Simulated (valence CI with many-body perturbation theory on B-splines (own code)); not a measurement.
Results of a calculation; reference values are marked as such.
## Hyperfine factors and g values of Bh42+

Method: valence CI with perturbative core correlation (CI+MBPT): five valence electrons over a frozen Dirac-Fock core [Kr] 4d10 4f14, radial functions for each j: 9 s, 9 p, 8 d, 6 f, 3 g, 1 h, with the one-electron correlation potential Σ1 (screened to all orders), the two-electron term Σ2, the three-electron term Σ3, Breit, model QED; selected single and double excitations, second order for the rest (own B-spline code, finite nucleus).

The last digits are not significant, and no measured levels were compared; by estimate large intervals hold to a few tenths of a per cent, small ones and those within an open d or f shell to about a per cent. The list stops below the first excitations out of the core. The start configuration was taken from a lighter ion of the sequence.

A/g_I is the dipole constant over the nuclear g factor μ/I (μ in nuclear magnetons, uniformly magnetised nucleus), B/Q the quadrupole constant per barn. Both hold the static response of the core; the bare values leave it out. Large factors of s and p1/2 electrons are usually good to 5 to 10 %; those of open d and f shells near neutrality can be off by tens of per cent, and small factors of p3/2, d and f electrons come from cancelling terms and can be off by a factor of two or in sign, in half-filled shells by more. B is blank for J = 1/2, where it vanishes, and for nearly pure S terms. Energies count from the lowest level.

Levels are named by their leading jj configuration (3d3/2^4 stands for four electrons in 3d with j = 3/2), which in mixed levels can hold well under half, so a name can repeat and another be missing.

```json
{"Level": "(5s^2 5p1/2^2 5p3/2) J=3/2", "E (eV)": "0.00", "g": "1.341", "A/g_I (MHz)": "62500", "A/g_I bare": "57600", "B/Q (MHz/b)": "151000", "B/Q bare": "145000"}
{"Level": "(5s^2 5p1/2^2 5d3/2) J=3/2", "E (eV)": "153.02", "g": "0.789", "A/g_I (MHz)": "33400", "A/g_I bare": "31700", "B/Q (MHz/b)": "28000", "B/Q bare": "25400"}
{"Level": "(5s^2 5p1/2 5p3/2^2) J=3/2", "E (eV)": "190.40", "g": "1.463", "A/g_I (MHz)": "-250000", "A/g_I bare": "-244000", "B/Q (MHz/b)": "10600", "B/Q bare": "10200"}
{"Level": "(5s^2 5p1/2^2 5d5/2) J=5/2", "E (eV)": "192.41", "g": "1.201", "A/g_I (MHz)": "12300", "A/g_I bare": "11600", "B/Q (MHz/b)": "18000", "B/Q bare": "15400"}
{"Level": "(5s^2 5p1/2 5p3/2^2) J=5/2", "E (eV)": "194.54", "g": "1.196", "A/g_I (MHz)": "377000", "A/g_I bare": "362000", "B/Q (MHz/b)": "182", "B/Q bare": "219"}
{"Level": "(5s^2 5p1/2 5p3/2^2) J=1/2", "E (eV)": "200.19", "g": "0.659", "A/g_I (MHz)": "1630000", "A/g_I bare": "1570000", "B/Q (MHz/b)": "", "B/Q bare": ""}
{"Level": "(5s 5p1/2^2 5p3/2^2) J=5/2", "E (eV)": "291.49", "g": "1.469", "A/g_I (MHz)": "865000", "A/g_I bare": "832000", "B/Q (MHz/b)": "29200", "B/Q bare": "28100"}
{"Level": "(5s 5p1/2^2 5p3/2^2) J=1/2", "E (eV)": "303.67", "g": "2.038", "A/g_I (MHz)": "4040000", "A/g_I bare": "3900000", "B/Q (MHz/b)": "", "B/Q bare": ""}
{"Level": "(5s 5p1/2^2 5p3/2^2) J=3/2", "E (eV)": "304.58", "g": "1.186", "A/g_I (MHz)": "-719000", "A/g_I bare": "-698000", "B/Q (MHz/b)": "-21200", "B/Q bare": "-20500"}
```

Run time: the calculation behind this took 1.9 min on one thread of Arm Neoverse V2. The host was shared, so the time is rough.
